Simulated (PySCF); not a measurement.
Geometries of 3 isomers of C3H9Ga, from PBE0-D3(BJ)/def2-SVP geometry optimisation, gas phase (PySCF). One conformer each, no zero-point energy, no frequencies.

**Question.** Which isomer lies lowest at this level?
A.
```xyz
13
angstrom
C     -1.477   -0.214   -0.480
C     -0.748    0.136    0.809
C      0.697   -0.356    0.827
Ga     1.898    0.448   -0.522
H     -2.522    0.130   -0.468
H     -1.486   -1.303   -0.649
H     -0.989    0.252   -1.354
H     -1.304   -0.290    1.663
H     -0.773    1.230    0.953
H      0.738   -1.455    0.715
H      1.170   -0.155    1.807
H      3.283   -0.223   -0.860
H      1.505    1.801   -1.234
```
B.
```xyz
13
angstrom
C     -0.664    1.829    0.249
Ga    -0.009   -0.028    0.085
C      1.931   -0.358    0.263
C     -1.277   -1.502   -0.259
H     -0.265    2.445   -0.575
H     -0.300    2.287    1.184
H     -1.761    1.905    0.230
H      2.507    0.323   -0.384
H      2.214   -1.393    0.023
H      2.251   -0.150    1.298
H     -1.666   -1.423   -1.289
H     -0.820   -2.497   -0.148
H     -2.150   -1.437    0.410
```
C.
```xyz
13
angstrom
Ga     1.297    1.356   -0.036
H      2.870    1.414    0.063
H      0.481    2.708   -0.100
C      0.287   -0.358   -0.046
C     -0.666   -0.433   -1.237
C     -0.464   -0.513    1.277
H      1.025   -1.175   -0.127
H     -0.138   -0.397   -2.204
H     -1.392    0.398   -1.229
H     -1.250   -1.371   -1.222
H     -1.043   -1.455    1.298
H      0.210   -0.532    2.149
H     -1.187    0.306    1.436
```

**Answer.** B. That is trimethylgallium, `[CH3][Ga]([CH3])[CH3]`, 14.6 kcal/mol below the next.

```tsv
SMILES	atoms numbered as above	E (Eh)	relative (kcal/mol)	relative (kJ/mol)	dipole (D)
[CH3][Ga]([CH3])[CH3]	[CH3:1][Ga:2]([CH3:3])[CH3:4]	-2043.86173	0.0	0.0	0.04
CC[CH2][GaH2]	[CH3:1][CH2:2][CH2:3][GaH2:4]	-2043.83848	14.6	61.0	0.89
[H][Ga]([H])[CH](C)C	–	-2043.83430	17.2	72.0	0.81
```

Cost: 3 timed runs behind this (PBE0-D3(BJ)/def2-SVP geometry optimisation; inputs of 13 atoms) needed 20 to 79 s of wall time each, on one thread of Arm Neoverse V1 or Intel Xeon Platinum 8488C (where recorded). Some hosts were shared, so the times are rough.
